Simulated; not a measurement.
The numbers below are computed, except where a source is named.
No64+, configuration [Kr] 4d2 (the NIST ground configuration). Code: a radial shooting solver on a logarithmic mesh with Libxc functionals. Model: scalar-relativistic Kohn-Sham, PBE, spin-polarised, spherical densities, point nucleus; open shells are filled with parallel spins first (spin-orbit coupling, left out, can overturn this in heavy ions).

Normalised radial functions P(r) = r R(r), r in bohr:

r,3d down,4d down
0.0004929,0.0000,0.0000
0.0006267,0.0001,0.0000
0.0007903,0.0001,0.0001
0.001005,0.0002,0.0001
0.001267,0.0003,0.0002
0.001611,0.0006,0.0004
0.002031,0.0011,0.0008
0.002582,0.0021,0.0014
0.003256,0.0038,0.0026
0.00414,0.0071,0.0049
0.005263,0.0132,0.0091
0.006637,0.0239,0.0164
0.008437,0.0438,0.0300
0.01064,0.0778,0.0531
0.01353,0.1388,0.0946
0.01706,0.2380,0.1616
0.02169,0.4048,0.2730
0.02735,0.6537,0.4366
0.03477,1.0263,0.6741
0.0442,1.5211,0.9710
0.05574,2.0774,1.2632
0.07085,2.6255,1.4531
0.08936,2.9621,1.3587
0.1136,2.9293,0.8068
0.1433,2.4624,-0.1730
0.1821,1.6686,-1.3529
0.2297,0.8906,-2.1317
0.292,0.3353,-2.1301
0.3712,0.0828,-1.4242
0.4681,0.0129,-0.6406
0.595,0.0010,-0.1693
0.7504,0.0000,-0.0256

3d down: eigenvalue -8572.7 eV, 0 radial nodes, <r> = 0.119 bohr, 90 % of the charge inside 0.183 bohr. 4d down (empty): eigenvalue -4312.4 eV, 1 radial node at r = 0.138 bohr, <r> = 0.264 bohr, 90 % of the charge inside 0.383 bohr.

Run time: the run behind this took 0.16 s (wall time) on one thread (processor not recorded).
